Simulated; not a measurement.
Trend from Sc3+ to Lr3+: ionisation energy by Delta-SCF between NIST ground configurations, and size. Method: Dirac Kohn-Sham, LDA (Slater exchange, Perdew-Wang correlation), spin-unpolarised, spherical densities, point nucleus; open shells fill j = l - 1/2 first; computed with a radial shooting solver on a logarithmic mesh with Libxc functionals.

species  configuration  configuration of the ion  IE (eV)  NIST (eV)       kind   -e(HOMO) (eV)  r at 0.001 e/bohr^3 (bohr)
Sc3+              [Ar]              [Ne] 3s2 3p5   73.724     73.489       exp.  64.447 (3p3/2)                        2.73
Lu3+         [Xe] 4f14                 [Xe] 4f13   46.256      45.25  semi-emp.  35.832 (4f7/2)                        3.06
Lr3+         [Rn] 5f14                 [Rn] 5f13   44.818       43.6  semi-emp.  36.262 (5f7/2)                        3.23

Reference values: NIST Atomic Spectra Database (exp. = measured, semi-emp. = semi-empirical, theory = theoretical value adopted there). Spin polarisation and multiplet splitting are left out, so open shells lie too high by an amount that depends on their filling.

Beside tabulated values, note that spin-unpolarised runs miss the spin-polarisation part of the exchange energy of open shells.

Cost: 6 timed runs behind this took 0.06 to 0.21 s of wall time each (median 0.15 s), on one thread (processor not recorded).
